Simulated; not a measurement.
`O[BH][AlH2]` + `NCN` → `NC[NH][AlH2]` + `BO`  (cleavage of the Al–B bond)

Gas-phase electronic energies from the program, PBE0-D4/def2-TZVP geometries. CCSD(T)/CBS is the MP2 limit (def2-TZVPP, def2-QZVPP) plus CCSD(T) − MP2 in def2-TZVPP, frozen cores. This one scheme is used for every species. Functionals use def2-TZVPP. One conformer a species, not always the lowest.

**Question.** Is it downhill or uphill in electronic energy at CCSD(T)/CBS, and by how much? (An estimate is asked.)

**Answer.** The calculation gave: Downhill: ΔE = -142.5 kJ/mol.

**Question.** What do these levels give: revPBE-D4, CAM-B3LYP-D4, CCSD(T)/def2-SVP, MP2/def2-TZVPP, SCS-MP2/def2-TZVPP, HF/CBS(def2)? (Best estimate.)

**Answer.** The program gave: revPBE-D4 -129.7, CAM-B3LYP-D4 -146.2, CCSD(T)/def2-SVP -145.7, MP2/def2-TZVPP -153.9, SCS-MP2/def2-TZVPP -151.1, HF/CBS(def2) -144.2 kJ/mol.

Largest T1 diagnostic among the species: 0.014.

Leaving LDA and LC-ωPBE aside and taking each functional with its dispersion term where it has one, the values, not all of them listed here, spread over 17.0 kJ/mol, from BHLYP-D4 to PBE-D4. LDA lies −8.3 kJ/mol from PBE without D4. The D4 term adds −3.8 kJ/mol with B3LYP and −2.1 kJ/mol with PBE0; it sums over pairs of atoms, weighted by their polarisabilities, and B3LYP, whose exchange is more repulsive, gets the larger term.

B3LYP here is the variant with VWN-RPA as its local correlation; programs differ in this.

Wall-clock times of runs on species here (5 to 11 atoms): CCSD(T)/def2-SVP single point (4 runs), 0.3 to 4.5 s each; BHLYP-D4/def2-TZVPP single point (4 runs), 0.66 to 4.1 s each; PBE0-D4/def2-TZVP relaxation (4 runs), 3.9 to 29 s each; PBE0-D4/def2-TZVP vibrational analysis (4 runs), 13 s to 3.2 min each. They ran on 2 threads of AMD EPYC 9R45 or Arm Neoverse V1 (where recorded). Some hosts were shared, and the program was a development build.
